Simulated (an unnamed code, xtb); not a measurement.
**Isomers of C4H3BF2O in order of energy**

3 gas-phase structures of C4H3BF2O, from a drawn sample of its isomers (lower ones may exist). Each was relaxed with GFN2-xTB; where two conformers were screened, the lower at r2SCAN-D4/def2-SVP is listed:

A. `O=C1C=C[C@@H]1B(F)F`, a singlet
B. `FBc1occc1F`, a singlet
C. `FB(F)c1ccco1`, a singlet

Task: Estimate their order in r2SCAN-D4/def2-SVP energy at these geometries, lowest first.

Result: Calculated order at r2SCAN-D4/def2-SVP: C (0.000), A (1.257), B (2.440) eV.

Energies above the lowest of each column, in eV; the last columns are at B3LYP/def2-SVP geometries:

| structure | GFN2-xTB | HF/STO-3G | r2SCAN-D4/def2-SVP | B3LYP/def2-SVP | CCSD(T)/def2-SVP + ΔMP2/def2-TZVPP |
| --- | --- | --- | --- | --- | --- |
| C | 0.000 | 0.000 | 0.000 | 0.000 | 0.000 |
| A | 1.699 | 1.798 | 1.257 | 1.217 | 1.090 |
| B | 1.360 | 1.914 | 2.440 | 2.411 | 2.535 |

Every level run on C puts it lowest or level with the lowest. Flexible structures stand in one conformer each, not always the lowest. ΔMP2 is the change of the MP2 energy from the smaller to the larger basis.

Programs: unnamed code, xtb 6.7.1.

Wall time of the runs with 11 atoms in the input: unnamed code (15 runs), 0.39 to 60 s each. They ran on 2 threads of Intel Xeon at 2.7 GHz. Each time covers all that its run computed. The hosts were shared, and the unnamed code was a development build.
